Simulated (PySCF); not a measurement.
InEt2Br, C4H10BrIn.
Bonds: In1–C2, In1–C9, In1–Br16, C2–C3, C9–C10. Hydrogens: H4, H5 on C2; H6, H7, H8 on C3; H11, H12 on C9; H13, H14, H15 on C10.

Level of theory: PBE0-D3(BJ)/def2-SVP geometry optimisation, gas phase, def2 core potentials past Kr (PySCF).

Task: Give the optimised bond lengths and angles.

Result: 
| bond | length (bohr) |
| --- | --- |
| In1–C2, In1–C9 | 4.094 |
| In1–Br16 | 4.787 |
| C2–C3, C9–C10 | 2.876 |
| C2–H4 and 3 like bonds | 2.084 |
| C3–H6 and 5 like bonds | 2.082 |

Bonds in one row agree within 0.02 bohr and their mean is given. A selection of angles:
| angle | degrees |
| --- | --- |
| C2–In1–C9 | 145.4 |
| C2–In1–Br16 | 106.9 |
| In1–C2–C3 | 113.1 |
| In1–C2–H4 | 108.3 |
| In1–C2–H5 | 105.2 |
| C3–C2–H4 | 112.2 |
| H4–C2–H5 | 106.4 |
| C2–C3–H6 | 111.3 |
| H6–C3–H7 | 107.2 |
| H7–C3–H8 | 106.5 |

Torsions: C9–In1–C2–C3 159° (antiperiplanar); C2–In1–C9–C10 162° (antiperiplanar). The mirror-image conformer, all signs reversed, is as good.

In1 (indium bonded to Br and 2 C) is planar (angles 145.4°, 107.7° and 106.9°, sum 360.0°, 0.00 Å off the plane of its three neighbours). Of the pairs four or more bonds apart, H8···Br16 is among the closest relative to their van der Waals radii: 3.12 Å, 102 % of the sum of Bondi's values.

Point group: near C2, missed by 0.12 Å at most; the miss may be what the optimiser left on a soft mode. Whether it is a minimum is left open (no frequencies). The numbers are those of one conformer.

Time and hardware: the PBE0-D3(BJ)/def2-SVP geometry optimisation behind this (16 atoms in its input) needed 4 min of wall time on one thread of Arm Neoverse V2, with a peak memory of 0.69 GiB. The host was shared with other jobs.
